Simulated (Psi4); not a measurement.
Psi4 was given this input:
```
memory 2 GB

molecule mol {
0 2
  P     0.003008   -0.000801    0.114347
  H    -0.022380    1.002212   -0.850635
  H    -0.022740   -0.990204   -0.864575
}

set basis aug-cc-pvtz
set reference uhf
set freeze_core true

energy('ccsd')
print_variables()
```

Problem. What is the computed number of basis functions (CCSD/aug-cc-pVTZ (Psi4 1.11))?

Solution. 96

Problem. Give the total energy at the level CCSD/aug-cc-pVTZ.

Solution. -342.0533 Eh

Problem. What is the computed SCF-reference <S^2> (CCSD/aug-cc-pVTZ)?

Solution. 0.770

Problem. Estimate the nuclear repulsion energy that CCSD/aug-cc-pVTZ returns for this input.

Solution. 11.6697 Eh

Problem. What is the computed coupled-cluster correlation energy (without the perturbative part) (CCSD/aug-cc-pVTZ)?

Solution. -0.1661 Eh

These values belong to the state on which the SCF converged, which isn't shown to be the lowest.
